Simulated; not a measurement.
A structure relaxed at PBE-D4/def2-SVP, charge 0, singlet:

```xyz
16

Ti    3.097    0.695    0.224
O     1.509    0.236   -0.441
C     0.182   -0.014   -0.280
C    -0.600   -0.315   -1.411
C    -1.968   -0.573   -1.248
C    -2.554   -0.534    0.028
C    -1.764   -0.232    1.149
C    -0.395    0.029    1.005
H    -0.121   -0.342   -2.400
H    -2.582   -0.809   -2.130
H    -3.628   -0.740    0.149
H    -2.217   -0.198    2.152
H     0.241    0.266    1.871
F     2.928    0.828    1.967
F     3.590    2.239   -0.450
F     4.282   -0.534   -0.184
```

Problem. Give its formula.

Solution. C₆H₅F₃OTi.

Problem. Summarise the bond lengths by kind (pairs closer than 1.2 times the sum of covalent radii, bridged metal pairs left out).

Solution. 6 × C–C 1.40 to 1.41 Å; 3 × F–Ti 1.76 Å; 1 × O–Ti 1.78 Å; 1 × C–O 1.36 Å; 5 × C–H 1.10 Å. The metal has 4 neighbours: O 1.78 Å, F 1.76 Å, F 1.76 Å, F 1.76 Å.

The restricted singlet is unstable towards broken spin symmetry in Hartree–Fock (as tested in another run); at PBE-D4/def2-SVP this wasn't settled. The relaxation made no stability test and no search for a lower SCF solution.

Cost: the PBE-D4/def2-SVP relaxation behind this (16 atoms in its input) needed 81 s of wall time on 4 threads of Arm Neoverse V1. The command was `dft run in.yaml --threads 4 --pin off --events-out ev --progress --plain --max-ram 6963MiB`. The host was shared with other jobs. The program was a development build.
